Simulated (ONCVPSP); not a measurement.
## Cutoff test, potassium (K), ONCV

| Quantity | Value |
| --- | --- |
| Element | potassium (K) |
| Generator | ONCVPSP 4.0.1 |
| Type | optimised norm-conserving Vanderbilt (ONCV) |
| Functional | PBE |
| Relativity | scalar-relativistic |
| Frozen core | [Ne] |
| Valence charge | 9 |
| Reference configuration | 3s2 3p6 4s0.75 (charge +0.25) |
| Partial waves | 3s+4s: rc 2.25 bohr, ncon 5, nbas 9, qcut 6 1/bohr, 3 projectors, debl 2.7 Ha; 3p: rc 2.20 bohr, ncon 5, nbas 10, qcut 6.9 1/bohr, 1 projector; d scattering state at 0.44 Ha: rc 1.80 bohr, ncon 3, nbas 7, qcut 5.3 1/bohr, 1 projector; f scattering state at 0.37 Ha: rc 1.85 bohr, ncon 4, nbas 7, qcut 5.4 1/bohr, 2 projectors, debl 3.3 Ha |
| Local potential | polynomial inside 1.50 bohr (lpopt 5, dvloc0 0 Ha) |
| Core correction | polynomial model core, fcfact 0.55 |

**Question.** For each optimised wave give the share of its norm inside rc, the residual kinetic energy above qcut (Ha) and the cutoffs (Ha) for errors of 10, 1, 0.1 and 0.01 mHa per electron.

**Answer.**

| wave | norm inside rc | residual KE | 10 mHa | 1 mHa | 0.1 mHa | 0.01 mHa |
| --- | --- | --- | --- | --- | --- | --- |
| 3s | 0.961 | 1.3e-06 | 4.4 | 10.8 | 13.7 | 16.0 |
| 4s | 0.045 | 5.6e-07 | 2.2 | 7.3 | 12.0 | 14.9 |
| s projector 3 | 0.150 | 6.6e-05 | 9.2 | 14.2 | 17.4 | 31.6 |
| 3p | 0.893 | 5.2e-09 | 8.9 | 12.2 | 15.2 | 17.7 |
| d projector 1 | 0.225 | 2.7e-03 | 11.8 | 23.6 | 64.1 | not reached |
| f projector 1 | 0.005 | 5.8e-06 | 1.5 | 3.8 | 8.4 | 13.3 |
| f projector 2 | 0.171 | 1.1e-02 | 14.8 | 20.8 | 59.1 | 72.3 |

The occupied waves need 12 Ha and 15 Ha for 1 and 0.1 mHa. Rows with under 1 % of the norm inside rc give no meaningful cutoff.

The ONCVPSP run behind this took 3.1 s of wall time on one thread (processor not recorded).
